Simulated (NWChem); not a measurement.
```json
[
 {"": "A", "SMILES": "[Mg]([NH2])[OH]", "formula": "MgNH3O", "geometry optimised at": "PBE0/def2-SVP"},
 {"": "B", "SMILES": "[SiH3][O][Be][Br]", "formula": "BeSiH3OBr", "geometry optimised at": "PBE-D3(BJ)/def2-SVP"},
 {"": "C", "SMILES": "O[SiH](O)P", "formula": "SiPH5O2", "geometry optimised at": "B3LYP/6-31G* (spherical d)"},
 {"": "D", "SMILES": "[OH2]->[Au][Cl]", "formula": "AuH2OCl", "geometry optimised at": "PBE0/def2-SVP"}
]
```

Rank by dipole moment, lowest first, as NWChem gives it at BHandHLYP/def2-SVP; def2 core potentials past Kr. Flexible species stand in one conformer each, which need not be the lowest.

A (0.44 D), B (1.32 D), C (3.10 D), D (7.89 D)
